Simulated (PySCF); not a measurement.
Geometry:
| atom | x (Å) | y (Å) | z (Å) |
| --- | --- | --- | --- |
| C1 | -2.271 | -1.250 | 0.833 |
| C2 | -1.320 | -0.348 | 1.086 |
| P3 | -0.115 | 0.282 | -0.100 |
| C4 | -0.438 | -0.534 | -1.689 |
| C5 | -0.477 | 2.071 | -0.350 |
| O6 | 0.664 | 2.633 | -0.903 |
| N7 | 1.383 | 0.282 | 0.374 |
| Si8 | 2.506 | -0.888 | 0.902 |
| H9 | -2.943 | -1.606 | 1.620 |
| H10 | -2.420 | -1.679 | -0.163 |
| H11 | -1.187 | 0.047 | 2.101 |
| H12 | -1.494 | -0.468 | -1.989 |
| H13 | -0.122 | -1.586 | -1.643 |
| H14 | 0.183 | -0.010 | -2.430 |
| H15 | -1.340 | 2.208 | -1.022 |
| H16 | -0.749 | 2.495 | 0.639 |
| H17 | 1.407 | 2.152 | -0.480 |
| H18 | 2.840 | -1.915 | -0.147 |
| H19 | 2.035 | -1.664 | 2.102 |
| H20 | 3.787 | -0.219 | 1.283 |

Geometry: PBE0-D3(BJ)/def2-SVP; GIAO absolute shieldings from PySCF 2.14, gas phase, non-relativistic, averaged over equivalent atoms.

At PBE0/pcSseg-1 (210 basis functions, 31 s wall time on 1 thread of an Intel Xeon 6975P-C, shared host):
| atoms | σ (ppm) |
| --- | --- |
| C2 | 40.7 |
| C1 | 44.3 |
| C5 | 123.4 |
| C4 | 174.7 |
| P3 | 323.4 |
| O6 | 336.6 |
| N7 | 236.4 |
| Si8 | 420.5 |
| H11 | 24.95 |
| H9 | 24.98 |
| H10 | 25.27 |
| H18/H19/H20 | 26.43 |
| H17 | 27.74 |
| H16 | 27.88 |
| H15 | 27.92 |
| H12/H13/H14 | 29.91 |

Estimate the result of repeating the calculation with HF/pcSseg-1.

## Answers


```tsv
atoms	σ at HF/pcSseg-1	change
C2	51.7	+11.0
C1	48.1	+3.8
C5	137.9	+14.5
C4	181.2	+6.5
P3	360.9	+37.5
O6	353.2	+16.6
N7	258.3	+21.9
Si8	459.7	+39.2
H11	25.55	+0.60
H9	25.33	+0.35
H10	25.63	+0.36
H18/H19/H20	27.39	+0.96
H17	27.28	-0.46
H16	28.61	+0.73
H15	28.70	+0.78
H12/H13/H14	30.33	+0.42
```

The largest change is at Si8 (silicon bonded to N, 3 H). Cost: 210 basis functions, 14 s wall time on 1 thread of an Intel Xeon 6975P-C, shared host. The order of the carbon signals changes between the two levels.
